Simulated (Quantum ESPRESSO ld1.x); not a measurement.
Results of a calculation; reference values are marked as such.
The aim is the francium ion Fr3+ in [Hg] 6p4. This ld1.x (Quantum ESPRESSO 7.5) run was made with `OMP_NUM_THREADS=1 ld1.x < ld1.in > ld1.out`. Can the result be used? Name any fault.

```
 &input
    zed=87.0,
    iswitch=1,
    rel=1,
    lsd=1,
    dft='PW',
    config='[Hg] 6p4',
    verbosity='high',
    ecut=1,
    prefix='ld1',
    max_out_wfc=37,
    file_charge='ld1.rho',
 /
```

Output (excerpt):

```
     Program LD1 v.7.5 starts

 %%%%%%%%%%%%%%%%%%%%%%%%%%%%%%%%%%%%%%%%%%%%%%%%%%%%%%%%%%%%%%%%%%%%%%%%%%%%%%
     Error in routine ld1_readin (5010):
     reading input namelist
 %%%%%%%%%%%%%%%%%%%%%%%%%%%%%%%%%%%%%%%%%%%%%%%%%%%%%%%%%%%%%%%%%%%%%%%%%%%%%%

     stopping ...
```

Answer. No (refused). The line at issue: ecut=1. The program stops in ld1_readin with "reading input namelist": the namelist holds a keyword that &input does not know. The sound input gives -24243.971 hartree.
